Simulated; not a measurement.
`[SiH3]O[SiH2]Br` → `O[SiH3]` + `[SiH]Br` at 298.15 K and 1 bar (silylene formation by 1,1-elimination).

Gas-phase electronic energies from the program, PBE0-D4/def2-TZVP geometries. CCSD(T)/CBS is the MP2 limit (def2-TZVPP, def2-QZVPP) plus CCSD(T) − MP2 in def2-TZVPP, frozen cores. For Br outer-core shells are correlated without core-valence functions, which leaves a few kJ/mol of doubt a bond. Scalar relativity is left out up to krypton. One conformer a species, not always the lowest.

```
          species  CCSD(T)/CBS energy (Eh)  H − E (kJ/mol)  S (J/(mol·K))
`[SiH3]O[SiH2]Br`              -3229.78766           148.5          376.8
        `O[SiH3]`               -366.69042           113.5          257.8
        `[SiH]Br`              -2862.97869            30.2          263.1
```

H − E and S are ideal-gas, rigid-rotor, harmonic terms from PBE0-D4/def2-TZVP, for one conformer and one mirror image of each species. 1 Eh = 2625.50 kJ/mol, R = 8.31446 J/(mol·K).

**Question.** By hand: ΔE, ΔH, ΔS and ΔG.

**Answer.** ΔE = (-366.69042) + (-2862.97869) − (-3229.78766) = 0.11855 Eh = 311.3 kJ/mol. Δ(H − E) = 113.5 + 30.2 − 148.5 = -4.8, so ΔH = 306.5 kJ/mol. ΔS = 257.8 + 263.1 − 376.8 = 144.1 J/(mol·K). ΔG = 306.5 − 298.15 × (144.1)/1000 = 263.5 kJ/mol.

**Question.** By hand: the equilibrium constant, and the temperature at which ΔG would vanish if ΔH and ΔS stayed fixed.

**Answer.** log₁₀ K = −ΔG/(RT ln 10) = -46.2. ΔG = 0 at ΔH/ΔS = 2127 K.

The number of gas molecules changes by +1, which sets the sign of ΔS. A doubt of 5 kJ/mol in ΔE shifts log₁₀ K by 0.9 here. Other conformers and mirror images would add mixing entropy, several J/(mol·K) or more a flexible species. Modes under 60 cm⁻¹, often nearly free rotors, make the harmonic entropy too high. These are equilibria of isolated gas molecules and say nothing of rates. Largest T1 diagnostic: 0.011 (customary marks: 0.02 for closed shells, 0.045 for open ones).

Wall-clock times of runs on species here (3 to 9 atoms): PBE0-D4/def2-TZVPP single point (3 runs), 1 to 4.5 s each on 2 threads; MP2/def2-QZVPP single point (2 runs), 2.6 to 4.3 s each on 2 threads, plus one NVIDIA H100 GPU for one of the runs; PBE0-D4/def2-TZVP relaxation (3 runs), 6 to 25 s each on 2 threads, plus one NVIDIA H100 GPU for one of the runs; CCSD(T)/def2-QZVPP single point, 24 s on 2 threads. The processor was AMD EPYC 7R13 (where recorded). Some hosts and some GPUs were shared with other jobs. The program was a development build.
